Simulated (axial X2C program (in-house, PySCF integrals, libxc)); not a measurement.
## Ionising RaP

Computed with an in-house all-electron X2C program for linear molecules (integrals from PySCF), spin-free (one-electron X2C) or two-component (2c: spin–orbit coupling with atomic mean-field Coulomb and Gaunt terms, which also bring small scalar terms), in Dyall basis sets with cores contracted in-house; open shells are unrestricted.

Basis sets: P dyall-v3z, Ra dyall-cv3z.

```
Hamiltonian  level         RaP state  Re (Å)  ωe (cm⁻¹)  De (eV)
  spin-free   PBE0  M_S = 1/2, Λ = 1   2.826      261.8     1.31
         2c   PBE0           Ω = 3/2   2.817      265.3     1.36
```

Adiabatic ionisation energy (minimum to minimum, no zero-point term) and constants of RaP⁺:

```tsv
Hamiltonian	level	RaP⁺ state	IE (eV)	Re (Å)	ωe (cm⁻¹)	De (eV)	fragments
spin-free	PBE0	M_S = 1, Λ = 0	5.07	3.016	233.2	1.42	Ra+ + P
2c	PBE0	Ω = 1	5.12	3.011	234.1	1.44	Ra+ + P
```

(1) Add the zero-point terms to the ionisation energy at PBE0, 2c, and say whether the electron removed was bonding.

(2) Close the cycle De(RaP⁺) + IE(RaP) = De(RaP) + IE(Ra) to find the atomic ionisation energy at PBE0, 2c.

Each entry is the lowest single determinant of a limited PBE0 search at one distance. De goes to single-determinant-based atoms at the same level (for ions the charge split of lowest energy) and is withheld (n/a) where an atom does not fit its ground term or J level. Main or longest-lived isotopes. One determinant is a doubtful description, or other states lie close, for RaP, RaP⁺; these need not be ground states, and all values refer to the states named. Some open-shell Ω = 0 determinants are out of reach, so the Ω given for RaP⁺ need not be the lowest component. With several unpaired electrons the Ω given is that of one determinant, not necessarily of the lowest component. The functionals have no current term, which raises determinants with orbital currents.

Answers

(1) IE0 = IE + (ωe⁺ − ωe)/2 = 5.12 + (-0.002) = 5.12 eV. Re changes by 0.194 Å, so the bond lengthens, as on loss of a bonding electron.

(2) IE(Ra) = 1.44 + 5.12 − 1.36 = 5.20 eV, for the determinants used.

Time and hardware: 4 timed runs behind this (inputs of 2 atoms) took 5.7 to 15 s of wall time each, on one thread of Arm Neoverse V2 or Intel Xeon Platinum 8581C (Emerald Rapids). The hosts were shared with other jobs.
